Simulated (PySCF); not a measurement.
acetamide (C2H5NO), singlet, at a GFN2-xTB geometry.

The PySCF input:
```python
from pyscf import gto, scf, mp

mol = gto.M(
    atom='''
O     0.42378843    1.31335395   -0.10983582
C     0.07883705    0.15962437   -0.01302384
N     0.97349819   -0.85477823    0.08636671
C    -1.36369635   -0.29914896    0.00992359
H     0.68999030   -1.81413072    0.16690771
H    -2.01725080    0.56352280   -0.07332249
H    -1.55183793   -0.97516368   -0.82107525
H    -1.57282710   -0.82103070    0.94097462
H     1.95628661   -0.63943414    0.07923654
''',
    basis='6-31g',
    verbose=4,
)

mf = scf.RHF(mol)
mf.kernel()

pt = mp.MP2(mf, frozen=4)
pt.kernel()
print('E(MP2) = %.10f' % pt.e_tot)
mf.analyze()
```

Task: What does this run give for the number of basis functions, SCF-reference dipole moment, SCF-reference HOMO energy?

Result: 
The number of basis functions is 46. The SCF-reference dipole moment is 4.44 D and the SCF-reference HOMO energy is -11.08 eV.
